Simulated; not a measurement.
All-electron atom: S+ in [Ne] 3s2 3p3. All-electron calculation, non-relativistic Kohn-Sham, OLYP, spin-polarised, spherical densities, point nucleus; open shells are filled with parallel spins first. Program: a radial shooting solver on a logarithmic mesh with Libxc functionals.

Normalised radial functions P(r) = r R(r), r in bohr:

| r | 3p up |
|---|---|
| 0.004629 | 0.0008 |
| 0.005303 | 0.0010 |
| 0.006027 | 0.0013 |
| 0.006905 | 0.0017 |
| 0.007848 | 0.0022 |
| 0.008991 | 0.0029 |
| 0.01022 | 0.0037 |
| 0.01161 | 0.0047 |
| 0.01331 | 0.0061 |
| 0.01512 | 0.0077 |
| 0.01733 | 0.0099 |
| 0.01969 | 0.0126 |
| 0.02256 | 0.0162 |
| 0.02564 | 0.0204 |
| 0.02938 | 0.0260 |
| 0.03339 | 0.0326 |
| 0.03795 | 0.0406 |
| 0.04348 | 0.0510 |
| 0.04941 | 0.0630 |
| 0.05661 | 0.0782 |
| 0.06434 | 0.0952 |
| 0.07372 | 0.1164 |
| 0.08378 | 0.1393 |
| 0.09599 | 0.1667 |
| 0.1091 | 0.1952 |
| 0.124 | 0.2256 |
| 0.1421 | 0.2589 |
| 0.1615 | 0.2897 |
| 0.185 | 0.3197 |
| 0.2102 | 0.3425 |
| 0.2409 | 0.3577 |
| 0.2738 | 0.3598 |
| 0.3136 | 0.3453 |
| 0.3565 | 0.3127 |
| 0.4051 | 0.2594 |
| 0.4642 | 0.1790 |
| 0.5276 | 0.0816 |
| 0.6044 | -0.0420 |
| 0.6869 | -0.1721 |
| 0.787 | -0.3173 |
| 0.8945 | -0.4526 |
| 1.025 | -0.5849 |
| 1.165 | -0.6865 |
| 1.324 | -0.7557 |
| 1.517 | -0.7862 |
| 1.724 | -0.7713 |
| 1.975 | -0.7114 |
| 2.245 | -0.6210 |
| 2.572 | -0.5024 |
| 2.923 | -0.3862 |
| 3.348 | -0.2739 |
| 3.806 | -0.1868 |
| 4.325 | -0.1191 |
| 4.955 | -0.0672 |
| 5.632 | -0.0353 |
| 6.453 | -0.0157 |
| 7.334 | -0.0064 |
| 8.402 | -0.0021 |
| 9.55 | -0.0006 |
| 10.94 | -0.0001 |
| 12.43 | 0.0000 |

3p up: eigenvalue -17.829 eV, 1 radial node at r = 0.578 bohr, <r> = 1.86 bohr, 90 % of the charge inside 2.86 bohr.

Run time: the calculation behind this took 0.1 s of wall time on one thread (processor not recorded).
